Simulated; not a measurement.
```yaml
crystal:
  periodic: [false, false, false]
  atoms:
    - {symbol: Ge, position_ang: [0.045735, -0.000237, 0.031893]}
    - {symbol: F, position_ang: [0.108619, -0.015362, 1.762857]}
    - {symbol: F, position_ang: [1.691759, 0.007494, -0.507522]}
    - {symbol: Cl, position_ang: [-0.926149, 1.775338, -0.627932]}
    - {symbol: Cl, position_ang: [-0.919973, -1.767233, -0.659297]}
basis:
  gaussian: {orbitals: aug-cc-pVDZ}
magnetization: {spin_polarized: true, initial_magnetization: 0}
hamiltonian: {xc: {name: CCSD(T)}}
scf: {lower_state_search: off}
```

```sh
$ dft run in.yaml --threads 4 --pin off --events-out ev --progress --plain --max-ram 3916MiB
```

It prints (some lines left out):

```
Error: YAML parse error: error: line 12 column 19: hamiltonian.xc: no functional is named "CCSD(T)"; the names, which are not case-sensitive, are SVWN5, SPW92, PBE, PBE0, PBEsol, revPBE, revPBE0, RPBE, rPW86-PBE, HSE06, wPBEh, LC-wPBE, HISS, HF, BLYP, B3LYP, B3LYP5, BHLYP, CAM-B3LYP, r2SCAN, r2SCANh, r2SCAN0, r2SCAN50, B97, wB97, wB97X, wB97X-V, B97M-V, wB97M-V, B2PLYP, B2GP-PLYP, PBE0-DH, PBE-QIDH
10 |   gaussian: {orbitals: aug-cc-pVDZ}
11 | magnetization: {spin_polarized: true, initial_magnetization: 0}
12 | hamiltonian: {xc: {name: CCSD(T)}}
13 | scf: {lower_state_search: off}
```

Q: What is wrong with this run?

A: The method's name isn't one that the program takes here. The program refused the input.

The run behind this (5 atoms in its input) lasted 0.05 s of wall time on 4 threads of Arm Neoverse N1. The host was shared with other jobs. The program was a development build.
